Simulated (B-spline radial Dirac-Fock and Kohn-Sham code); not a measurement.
# Ds⁹²⁺: scattering cross sections and density moments

System: the Ds⁹²⁺ ion, configuration [Ne] 3s2 3p6 (predicted ground configuration).

Calculated with an atomic code on a B-spline grid, using relativistic Hartree-Fock (Dirac-Fock) wave functions, averaged over the configuration.

| Property | Result |
| --- | --- |
| Sum of ⟨r⟩ | 1.219 bohr |
| Sum of ⟨r²⟩ | 0.1284 bohr² |
| Sum of ⟨1/r⟩ | 779.44 per bohr |
| Langevin diamagnetic susceptibility | -0.102 × 10⁻⁶ cm³/mol |
| Lamb shielding (α²/3)Σ⟨1/r⟩ | 13840 ppm |

Coherent scattering is the Thomson cross section weighted by f₀², without anomalous dispersion; incoherent scattering is Klein-Nishina weighted by S. The Lamb formula is the non-relativistic shielding expression. Electron correlation is left out. A dash stands where the photon energy is too low for the impulse approximation behind that column.

```tsv
hν (keV)	coherent (b)	incoherent (b)	incoherent per electron (b)
2	215.2	–	–
5	213.7	–	–
8.0478	210.9	–	–
30	164.3	–	–
100	56.52	4.171	0.232
200	22.34	4.913	0.273
500	5.134	4.455	0.248
1000	1.502	3.542	0.197
```

Incoherent scattering overtakes coherent scattering between 500 and 1000 keV.
